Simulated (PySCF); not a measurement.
Species: iron hydride cation, FeH (charge +1 and quintet state).
Structure used (PBE0-D3(BJ)/def2-SVP), in Å, numbered top down from 1:
```xyz
2
FeH angstrom
Fe     1.1426   -0.0351    0.0047
H     -1.1251    0.0062   -0.0168
```

Theory: PBE0-D3(BJ)/def2-SVP geometry optimisation, gas phase (PySCF).

Masses are those of the commonest isotopes; rigid-rotor values at the optimised geometry. 

What are the moment of inertia and the rotational constant?

I = 5.093 u·Å², B = 505379 MHz·u·Å²/I = 99227 MHz (3.3099 cm⁻¹, or 4.762 K as hB/k). For two atoms I = μr² with μ = 0.9900 u and r = 2.2682 Å.

If the electronic state has orbital angular momentum about the axis (Π, Δ; not determined here), the simple ladder of levels BJ(J+1) doesn't apply.

No PBE0-D3(BJ)/def2-SVP frequencies stand behind this structure, so it isn't proved a minimum. ⟨S²⟩ = 6.001 (exact for a quintet: 6.00). Zero-point vibration and centrifugal distortion are left out.

***

Mo(CO)6, C₆MoO₆ (singlet state).
SMILES: `[O+]#[C-]->[Mo](<-[C-]#[O+])(<-[C-]#[O+])(<-[C-]#[O+])(<-[C-]#[O+])<-[C-]#[O+]`

Method used: PBE0-D3(BJ)/def2-SVP geometry optimisation, gas phase, def2 core potentials past Kr in PySCF.

Take the most abundant isotopes and a rigid rotor. 

Problem. Give the principal moments of inertia and the rotational constants in MHz.

Solution. Ia = 854.61, Ib = 854.89, Ic = 855.46 u·Å²; 505379 MHz·u·Å²/I gives A = 591.4, B = 591.2, C = 590.8 MHz.

Problem. Classify the top.

Solution. A spherical top, as the point group Oh requires three equal moments.

The point group Oh allows no dipole (computed: 0.01 D), so a rigid rotor has no electric-dipole lines.

No frequency check. Zero-point vibration and centrifugal distortion are left out.

Run times: of two timed runs behind this (PBE0-D3(BJ)/def2-SVP geometry optimisation; inputs of 2 to 13 atoms), the shorter took 2.7 s of wall time and the longer 4.6 min, on one thread of Arm Neoverse V1 or Arm Neoverse V2. The hosts were shared, so the times are rough.
